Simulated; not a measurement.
Task: The mean radii <r> (bohr) of the occupied orbitals of an atom or ion are listed with their occupations. Method: non-relativistic Kohn-Sham, r2SCAN, spin-polarised, spherical densities, point nucleus; meta-GGA in the generalised Kohn-Sham scheme; computed with a radial shooting solver on a logarithmic mesh with Libxc functionals.

| orbital | occ. | <r> |
|---|---|---|
| 1s up | 1 | 0.01802 |
| 1s down | 1 | 0.01802 |
| 2s up | 1 | 0.07567 |
| 2s down | 1 | 0.07567 |
| 2p up | 3 | 0.06391 |
| 2p down | 3 | 0.06391 |
| 3s up | 1 | 0.1898 |
| 3s down | 1 | 0.1898 |
| 3p up | 3 | 0.1805 |
| 3p down | 3 | 0.1805 |
| 3d up | 5 | 0.1572 |
| 3d down | 5 | 0.1572 |
| 4s up | 1 | 0.4123 |
| 4s down | 1 | 0.4123 |
| 4p up | 3 | 0.4144 |
| 4p down | 3 | 0.4144 |
| 4d up | 5 | 0.4170 |
| 4d down | 5 | 0.4169 |
| 4f up | 7 | 0.4203 |
| 4f down | 7 | 0.4201 |
| 5s up | 1 | 0.8998 |
| 5s down | 1 | 0.8996 |
| 5p up | 3 | 0.9555 |
| 5p down | 3 | 0.9551 |
| 5d up | 5 | 1.135 |
| 5d down | 4 | 1.132 |
| 6s up | 1 | 2.202 |
| 6s down | 1 | 2.215 |
| 6p up | 3 | 2.547 |
| 6p down | 1 | 2.591 |

Name the element and its charge. Open shells, if any, are filled with parallel spins first.

Result: Z = 84, polonium, charge +1: Po+ in [Xe] 4f14 5d9 6s2 6p4. The 1s radius gives Z: for a bare nucleus <r> = 1.5/Z, 0.01786 bohr for Z = 84, and screening makes it slightly larger (0.01802 here). The occupations add up to 83, and the charge is Z minus that.

The calculation behind this took 0.27 s of wall time on one thread (processor not recorded).
